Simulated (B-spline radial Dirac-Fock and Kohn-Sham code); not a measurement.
Model: ΔSCF Dirac-Fock with Breit, self-energy and vacuum polarisation, finite nucleus, configuration average. Program: a radial B-spline solver. Free atoms and ions in their tabulated ground configurations, energies from the vacuum level.

Question: Order these levels by binding energy, lowest first.
A. Ra⁺ 5d3/2
B. Te⁵⁺ 5s
C. Xe⁷⁺ 4d5/2
D. Tc⁵⁺ 4d
E. Ce³⁺ 5s
F. Se⁺ 3d3/2

Answer: B (68.96 eV), D (71.01 eV), E (72.97 eV), F (74.50 eV), A (86.32 eV), C (161.0 eV).

Values without a named source are computed, but for edge energies of neutral atoms, which are taken from tables.
